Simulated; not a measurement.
Reactions of CH6BGaSe (`[BH2][GaH][Se]C`).

Computed with an electronic-structure code on PBE0-D4/def2-TZVP structures; ΔE is electronic, products minus reactants. CCSD(T)/CBS is the MP2 limit (def2-TZVPP, def2-QZVPP) plus CCSD(T) − MP2 in def2-TZVPP, frozen cores. This one scheme is used for every species, atoms too. For atomizations the MP2-based limit and the directly extrapolated one differ by several kJ/mol either way, and by 10 to 25 for some Ge, Se and Sn compounds, so smaller differences from it don't rank the levels. No spin–orbit coupling; open shells (•) take unrestricted orbitals. Spin–orbit coupling would lower the free atoms: a little for B, C; clearly for Ga, Se. def2 core potentials past Kr. For Ga, In, Se outer-core shells are correlated without core-valence functions, so the limit isn't a true one: a few kJ/mol of doubt a bond, and 10 to 20 or more in all where bonds break to atoms. Scalar relativity is left out up to krypton. Each species was taken in one conformer, which may not be the lowest.

Order these by ΔE at CCSD(T)/CBS, lowest first. (An estimate is asked.)
A. `[BH2][GaH][Se]C` + `[SiH3]B[SiH3]` → `[BH2][GaH][SiH3]` + `C[Se]B[SiH3]`
B. `[BH2][GaH][Se]C` → B• + C• + Ga• + 6 H• + Se•
C. `[BH2][GaH][Se]C` + `OBO` → `C[Se]B(O)O` + `[BH2][GaH2]`
D. `[BH2][GaH][Se]C` + `[Cl][InH2]` → `[BH2][GaH2]` + `C[Se][InH][Cl]`
E. `[BH2][GaH][Se]C` + `CN[SiH2]N` → `BN(C)[SiH2]N` + `C[Se][GaH2]`
F. `[BH2][GaH][Se]C` + H–F → `C[Se][GaH][F]` + BH₃

E (-152.4 kJ/mol), F (-92.9 kJ/mol), A (-30.4 kJ/mol), D (+3.0 kJ/mol), C (+69.1 kJ/mol), B (+3091.1 kJ/mol).

Largest T1 diagnostic: 0.014, for `[BH2][GaH][SiH3]`.

Wall-clock times of runs on species here (2 to 14 atoms): PBE0-D4/def2-TZVPP single point (15 runs), 0.15 to 6.5 s each; PBE0-D4/def2-TZVP vibrational analysis (12 runs), 1.2 s to 3.3 min each. They ran on 2 to 4 threads of various AMD EPYC, Arm Neoverse and Intel Xeon processors (where recorded). Some hosts were shared, and the program was a development build.
